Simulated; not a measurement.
The numbers below are computed, except where a source is named.
Ionisation of neutral uranium, [Rn] 5f3 6d1 7s2, to [Rn] 5f3 7s2 as the strength of local exchange is varied. Level of theory: scalar-relativistic Kohn-Sham, Slater X-alpha exchange (alpha = 2/3 is LDA exchange), no correlation, spin-polarised, spherical densities, finite nucleus; open shells are filled with parallel spins first (spin-orbit coupling, left out, can overturn this in heavy ions); Fermi nuclear charge, rms radius 5.8571 fm (a radial shooting solver on a logarithmic mesh with Libxc functionals).

alpha,E(U) (hartree),exchange (hartree),IE (eV),-e of the level emptied (eV),<r> of it (bohr)
0.632,-27914.3434,-424.4041,4.690,1.796 (6d),3.321
0.65,-27926.5296,-436.6871,4.831,1.912 (6d),3.288
0.667,-27938.0438,-448.2976,4.965,2.024 (6d),3.258
0.718,-27972.6158,-483.1862,5.379,2.373 (6d),3.174
0.791,-28022.1772,-533.2740,5.998,2.907 (6d),3.065
0.897,-28094.3026,-606.3167,6.951,3.746 (6d),2.928
1.013,-28173.4480,-686.6737,8.064,4.747 (6d),2.800

NIST Atomic Spectra Database: 6.194 eV (measured). The Delta-SCF value meets it near alpha = 0.81. Open shells are spherical and high-spin; term and fine-structure splittings are not resolved. Spin-orbit splitting is averaged out at the scalar-relativistic level.

Time and hardware: 14 timed runs behind this took 0.39 to 0.43 s of wall time each (median 0.42 s), on one thread (processor not recorded).
